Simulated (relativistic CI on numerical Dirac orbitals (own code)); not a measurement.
Cf34+: computed level list

Method of calculation: Dirac-Coulomb-Breit CI, KLI orbitals optimised for each configuration, a model potential for QED, unscaled Slater integrals (own radial code, finite nucleus).

Configurations in the expansion (outside the closed core [Kr] 4d10): 4f14 5s2 5p2, 4f14 5s 5p3, 4f14 5s2 5p 5d, 4f14 5p4, 4f14 5s2 5d2, 4f14 5s 5p2 5d, 4f14 5s2 5p 5f, 4f14 5s2 5p 5g, 4f14 5p2 5d2, 4f14 5s 5p2 5f, 4f14 5s2 5f2, 4f12 5s2 5p4, 4f13 5s2 5p3, 4f14 5p3 5d, 4f14 5s 5p 5d2, 4f13 5s 5p4. Levels of other configurations are missing.

The lowest level is 4f14 5s2 5p2 3P_0, with 69 % of that term; Hund's rules for 4f14 5s2 5p2 give 3P with J = 0, in agreement.

```
No.      Configuration  Term  J  E (10³ cm⁻¹)    %    Next component (%)  Lifetime (s)
  1       4f14 5s2 5p2    3P  0           0.0   69                 31 1S              
  2       4f14 5s2 5p2    3P  1         838.7  100                            1.49e-07
  3       4f14 5s2 5p2    1D  2         863.1   64                 35 3P      9.17e-07
  4        5s 5p3(2P°)   3P°  2        1477.1   47                28 5S°      3.58e-11
  5        5s 5p3(2D°)   3D°  1        1563.8   33                27 1P°      1.50e-12
  6       4f14 5s2 5p2    3P  2        1721.3   64                 35 1D      4.54e-08
  7       4f14 5s2 5p2    1S  0        1775.0   68                 31 3P      4.13e-08
  8     4f14 5s2 5p 5d   3F°  2        1836.8   75                20 1D°      3.73e-11
  9     4f14 5s2 5p 5d   3D°  1        1941.1   51                28 1P°      3.70e-13
 10     4f14 5s2 5p 5d   3P°  2        2045.4   44                33 3D°      2.20e-12
 11     4f14 5s2 5p 5d   3F°  3        2049.1   51                25 1F°      2.94e-12
 12        5s 5p3(2D°)   3D°  2        2295.8   50                44 5S°      2.56e-12
 13        5s 5p3(2D°)   3D°  3        2347.8   95  3 4f14 5s2 5p 5d 3F°      3.53e-12
 14        5s 5p3(2P°)   3P°  0        2377.9   97  3 4f14 5s2 5p 5d 3P°      2.21e-12
 15        5s 5p3(2P°)   3P°  1        2424.2   43                21 3D°      1.22e-12
 16        5s 5p3(2D°)   1D°  2        2434.0   71                15 3D°      8.47e-13
 17        5s 5p3(4S°)   3S°  1        2441.6   36                23 3D°      6.88e-13
 18  5s 5p2(1S)<2S> 5d    3D  1        2486.3   43                 40 5F      1.33e-11
 19  5s 5p2(1S)<2S> 5d    3D  2        2506.3   30                 20 5F      1.32e-11
 20  5s 5p2(1S)<2S> 5d    3D  3        2681.8   34                 20 5D      2.51e-12
 21  5s 5p2(3P)<4P> 5d    3F  2        2725.3   28                 23 3D      2.55e-12
 22     4f14 5s2 5p 5d   3D°  2        2764.8   49                24 1D°      4.35e-13
 23     4f14 5s2 5p 5d   3P°  0        2776.9   96     3 4f14 5s 5p3 3P°      5.19e-13
 24     4f14 5s2 5p 5d   3P°  1        2777.1   57                35 3D°      4.98e-13
 25     4f14 5s2 5p 5d   3F°  3        2778.3   45                33 1F°      5.48e-13
 26     4f14 5s2 5p 5d   3F°  4        2863.3   99                            1.05e-07
 27     4f14 5s2 5p 5d   3P°  2        2892.0   44                38 1D°      4.06e-12
 28     4f14 5s2 5p 5d   3D°  3        2975.0   57                40 1F°      9.47e-13
 29     4f14 5s2 5p 5d   1P°  1        2991.8   64                22 3P°      1.58e-12
 30           4f14 5p4    3P  2        3075.7   59                 28 1D      9.45e-13
 31      4f13 5p3(2P°)    3G  5        3102.0   52                 25 5F      9.47e-06
 32      4f13 5p3(2P°)    3D  2        3107.2   31                 28 1D      4.24e-10
 33      4f13 5p3(4S°)    3F  3        3116.9   35                 28 3D      4.50e-09
 34           4f14 5p4    1S  0        3118.7   57                 32 3P      1.08e-12
 35      4f13 5p3(2P°)    3F  4        3129.1   50                 18 1G      1.92e-08
 36      4f13 5p3(2P°)    3D  1        3229.6   60                 24 5F      8.19e-10
 37     4f14 5s2 5p 5f    3G  3        3238.2   57                 14 1F      3.94e-12
 38      4f13 5p3(2P°)    3G  4        3246.0   26                 24 1G      5.83e-10
 39        5s 5p3(2P°)   3P°  2        3252.7   49                16 3D°      9.19e-13
 40      4f13 5p3(2P°)    3F  2        3254.0   45                 19 5F      3.33e-11
 41      4f13 5p3(2P°)    3F  3        3264.9   31                 27 3G      1.13e-10
 42  5s 5p2(3P)<4P> 5d    5D  0        3268.0   84                 14 3P      1.32e-11
 43  5s 5p2(3P)<4P> 5d    5F  2        3268.1   35                 16 3F      4.30e-12
 44  5s 5p2(3P)<4P> 5d    5D  1        3271.8   53                 22 5F      1.47e-11
 45     4f14 5s2 5p 5f    3F  2        3287.4   26                 16 1D      2.04e-12
 46  5s 5p2(3P)<4P> 5d    5F  3        3287.8   37                 18 3F      3.92e-12
 47     4f14 5s2 5p 5f    3G  4        3298.2   28  18 4f14 5s 5p2 5d 3G      4.94e-12
 48     4f14 5s2 5p 5f    3D  3        3322.3   33                 22 3F      2.25e-12
 49        5s 5p3(2P°)   1P°  1        3337.9   37                24 3S°      4.67e-13
 50  5s 5p2(1D)<2D> 5d    3F  4        3362.6   21                 19 5F      4.12e-12
 51  5s 5p2(1D)<2D> 5d    3F  2        3383.5   65                 10 3P      9.66e-13
 52  5s 5p2(3P)<4P> 5d    3D  3        3400.0   29                 27 5P      5.38e-13
 53  5s 5p2(1D)<2D> 5d    3P  1        3404.5   22                 21 5P      5.30e-13
 54  5s 5p2(1D)<2D> 5d    3D  2        3406.9   30                 23 3P      4.58e-13
 55  5s 5p2(3P)<4P> 5d    5D  4        3415.4   48                 33 5F      1.56e-10
 56  5s 5p2(3P)<2P> 5d    3D  1        3420.1   35                 18 5P      6.55e-13
 57  5s 5p2(1D)<2D> 5d    3G  3        3444.4   39                 21 1F      5.34e-13
 58  5s 5p2(1D)<2D> 5d    3D  1        3478.1   54                 19 3P      4.05e-13
 59  5s 5p2(1D)<2D> 5d    3G  5        3478.2   58                 41 5F      5.94e-11
 60  5s 5p2(3P)<4P> 5d    3P  2        3481.4   38                 15 5P      2.02e-12
 61  5s 5p2(1D)<2D> 5d    3P  0        3509.0   77                 13 1S      3.65e-13
 62  5s 5p2(3P)<4P> 5d    3F  3        3520.1   41                 20 3D      1.72e-12
 63  5s 5p2(3P)<2P> 5d    3F  2        3524.8   31                 17 1D      2.90e-13
 64  5s 5p2(3P)<4P> 5d    3P  1        3546.5   42                 29 3D      9.65e-13
 65  5s 5p2(3P)<4P> 5d    3D  3        3548.8   57                 19 3F      1.19e-12
 66  5s 5p2(1D)<2D> 5d    1D  2        3557.1   38                 20 3D      1.41e-12
 67  5s 5p2(1D)<2D> 5d    1G  4        3557.5   49                 33 3F      2.50e-12
 68  5s 5p2(3P)<2P> 5d    3D  3        3595.7   40                 25 3F      6.13e-13
 69  5s 5p2(3P)<4P> 5d    3D  1        3599.8   42                 30 1P      1.28e-12
 70  5s 5p2(3P)<2P> 5d    3F  4        3605.0   52                 32 3G      8.10e-13
```

Energies count from the lowest computed level; ° marks odd parity; lifetimes are radiative, by E1, M1, E2, M2 decay to levels of this space only. Percentages are summed over parent terms; the parents shown are those of the largest component, closed shells are left out there, and <> holds an intermediate term.

The mean weight of the leading LS term, summed over parents, in these 70 levels is 50 %, and that of the leading jj configuration (from the same eigenvectors) 91 %, so jj coupling describes them better and the LS labels are nominal.

At this charge energies of transitions that change n are usually good to better than 1 %, and those within a shell (Δn = 0) to a few per cent.

LS names give the leading component of a level, which can be under half, so a name can repeat, a term be missing and a line seem to break the LS rules.

Time and hardware: the run behind this took 2 s on one thread (processor not recorded).
